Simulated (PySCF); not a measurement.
**Computed properties of C₃H₉BO, SMILES CCB(C)O**

B(Me)(Et)(OH) (C3H9BO), SMILES CCB(C)O. Coordinates come from a B3LYP-D3(BJ)/def2-SVP optimisation. The values are those of a single conformer. All values are computed for the isolated molecule unless a solvent is named; none is compared with measurement here.

**Structure.** All 36 harmonic modes at B3LYP-D3(BJ)/def2-SVP (PySCF) are real, so it is a minimum. With heavy atoms numbered as in [B:1]([CH3:2])([CH2:6][CH3:7])[OH:13], the shortest bond between them is B1–O13 at 1.364 Å and the longest B1–C2 at 1.583 Å.

**Vibrations.** The strongest infrared lines (harmonic, unscaled, degenerate partners summed) lie at 1347 cm⁻¹ (162 km/mol, H 44 %, C 30 %, B 23 %), 1391 cm⁻¹ (113 km/mol, H 51 %, B 27 %, C 14 %), 595 cm⁻¹ (67 km/mol, H 88 %). The softest mode is at 41 cm⁻¹ and the zero-point energy is 75.7 kcal/mol.

**Electronic structure.** ωB97X/def2-TZVP (PySCF) places the frontier levels at -10.51 and 2.59 eV, a gap of 13.10 eV, and gives a dipole moment of 1.39 D and a mean polarisability of 54.2 bohr³. PBE/def2-TZVP (PySCF) at the same geometry gives -6.66 and -0.40 eV, so its gap is 6.84 eV narrower. An orbital gap is neither the optical nor the fundamental gap.

**Excitations.** TDDFT-CAM-B3LYP/def2-SVPD (PySCF) has S1 at 6.99 eV (177 nm, f = 0.001, dark); the most intense of the 10 singlets computed lies at 9.26 eV (f = 0.05). T1 (TDA) is at 6.50 eV. TDDFT-PBE/def2-SVPD (PySCF) puts S1 at 6.22 eV. No vertical singlet excitation falls in the visible range (under 3.1 eV).

**NMR.** GIAO shifts at PBE0/pcSseg-1 (PySCF) (non-relativistic, atoms alike by connectivity averaged): ¹³C from 9.2 to 18.1 ppm against TMS; ¹H from 0.7 to 5.4 ppm against TMS; ¹¹B at 43.1 ppm against BF3.
